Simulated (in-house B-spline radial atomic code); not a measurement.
Checks on a self-consistent run for Rn⁸⁺, [Xe] (4f5/2)5 (4f7/2)8 5d10 6s1. Computed with a B-spline radial code for spherical atoms: Dirac-Hartree-Fock, average of the jj configuration, Fermi nucleus of rms radius 5.6915 fm.

| orbital | q | ε (Eh) | <1/r> | <r²> | small-component weight |
| --- | --- | --- | --- | --- | --- |
| 1s1/2 | 2 | -3645.90157 | 109.17 | 0.000315311 | 0.10894 |
| 2s1/2 | 2 | -673.62967 | 27.2392 | 0.00469456 | 0.025367 |
| 2p1/2 | 2 | -647.14989 | 27.1486 | 0.00328702 | 0.025438 |
| 2p3/2 | 4 | -545.93534 | 21.0708 | 0.00445818 | 0.022062 |
| 3s1/2 | 2 | -171.72075 | 9.98045 | 0.0302983 | 0.0086305 |
| 3p1/2 | 2 | -159.75986 | 9.87727 | 0.0274679 | 0.0085659 |
| 3p3/2 | 4 | -136.62725 | 8.28647 | 0.0336658 | 0.0075927 |
| 3d3/2 | 4 | -117.40996 | 8.17021 | 0.0255576 | 0.0074513 |
| 3d5/2 | 6 | -112.66591 | 7.82524 | 0.0272526 | 0.0071904 |
| 4s1/2 | 2 | -46.01169 | 4.25602 | 0.142482 | 0.0030321 |
| 4p1/2 | 2 | -40.67176 | 4.14503 | 0.143627 | 0.0029337 |
| 4p3/2 | 4 | -34.77752 | 3.6202 | 0.171385 | 0.0025935 |
| 4d3/2 | 4 | -26.10404 | 3.42717 | 0.174385 | 0.0023803 |
| 4d5/2 | 6 | -25.09331 | 3.31185 | 0.183519 | 0.0022923 |
| 4f5/2 | 5 | -13.83687 | 3.00843 | 0.186238 | 0.001935 |
| 4f7/2 | 8 | -13.60380 | 2.96534 | 0.190898 | 0.0018986 |
| 5s1/2 | 2 | -12.60406 | 1.81818 | 0.654261 | 0.00087318 |
| 5p1/2 | 2 | -10.56444 | 1.71089 | 0.723271 | 0.000794 |
| 5p3/2 | 4 | -9.27527 | 1.5282 | 0.858121 | 0.00068913 |
| 5d3/2 | 4 | -6.17168 | 1.31827 | 1.1182 | 0.00053447 |
| 5d5/2 | 6 | -5.98810 | 1.27602 | 1.17917 | 0.0005081 |
| 6s1/2 | 1 | -4.39818 | 0.825437 | 2.86006 | 0.00024877 |

Electron-electron repulsion V_ee = 8212.8026 hartree.

(1) What total energy follows from the eigenvalues?

(2) Does the Dirac virial theorem hold?

(3) What diamagnetic shielding (Lamb formula) and susceptibility (Langevin formula) do the radii give?

## Answers

(1) The eigenvalues count the repulsion twice, so E = Σqε - V_ee = -15366.128 - 8212.803 = -23578.931 hartree; the run printed -23578.931.

(2) For a point nucleus E = -2c²Σq·w, with w the small-component weight. Here Σq·w = 0.62742 and c = 137.0360, so the ratio E/(-2c²Σq·w) is 1.000607; the finite nucleus accounts for the departure from 1.

(3) σ = (α²/3)Σq<1/r> = 694.445/(3·137.036²) = 12327 ppm, and χ = -0.79199×10⁻⁶·Σq<r²> = -21.11×10⁻⁶ cm³/mol with Σq<r²> = 26.661 bohr². Both are non-relativistic formulas without the paramagnetism of open shells; for so heavy an element the full relativistic shielding is larger by tens of per cent and can be twice as large.

The run behind this took 1.1 s on one thread (processor not recorded).
